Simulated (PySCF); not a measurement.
**Cm: ionisation energy**

Cm [Rn] 5f7 6d1 7s2 (9D) → Cm⁺ [Rn] 5f7 7s2 (8S), as a difference of total energies. Calculation: PySCF 2.14, in cc-pVDZ-X2C; scalar relativity by spin-free X2C-1e. Correlated levels: valence: [Xe] 4f14 5d10 frozen; valence and next inner shell: [Kr] 4d10 4f14 frozen. The calculations carry no spin-orbit coupling.

**Question.** Order these methods by the ionisation energy they give, lowest first.
A. SCS-MP2 (valence)
B. r2SCAN
C. UHF
D. PBE0

**Answer.** C (5.213 eV), A (5.368 eV), D (5.913 eV), B (6.211 eV).

A first-order spin-orbit estimate (lowest level to lowest level, LS coupling) adds 0.355 eV.

Errors of the correlated levels include the incompleteness of this basis and the frozen core.

MP2 underrates the near-degeneracy of ns² with np² in the lower species.

For comparison: 5.992 eV (measured; NIST Atomic Spectra Database, ionization energies).
